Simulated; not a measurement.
C2H3FSi, SMILES `FC1=C[SiH2]1`. Total charge 0; spin multiplicity 1.

```xyz
7

F    -2.072    0.913    0.243
C    -0.853    0.423    0.116
C     0.370    0.887    0.314
Si    0.358   -0.844   -0.276
H     0.851    1.799    0.640
H     0.710   -1.196   -1.673
H     0.635   -1.982    0.636
```

(1) What are the harmonic wavenumbers in cm⁻¹ at PBE0-D4/def2-TZVP (finite differences of forces, unscaled)? (Estimate.)

(2) Is this a minimum?

(3) Give the ideal-gas thermochemistry at 298.15 K and 1 bar (rigid rotor, harmonic oscillator; point group Cs, symmetry number 1).

Answers

(1) The calculation gave: 349, 363, 551, 657, 664, 688, 757, 855, 980, 1012, 1217, 1688, 2229, 2235, 3237.

(2) Yes, all 15 modes are real.

(3) Zero-point energy 104.6 kJ/mol; H(298) − E = 118.5 kJ/mol; entropy 284.5 J/(mol·K), of which translation 162.6, rotation 103.1, vibration 18.8; G(298) − E = 33.6 kJ/mol.

Wall times of runs on this molecule (7 atoms): PBE0-D4/def2-TZVP relaxation, 17 s; PBE0-D4/def2-TZVP vibrational analysis, 51 s. They ran on 2 threads of Arm Neoverse V1. The hosts were shared, so the times are rough. The program was a development build.
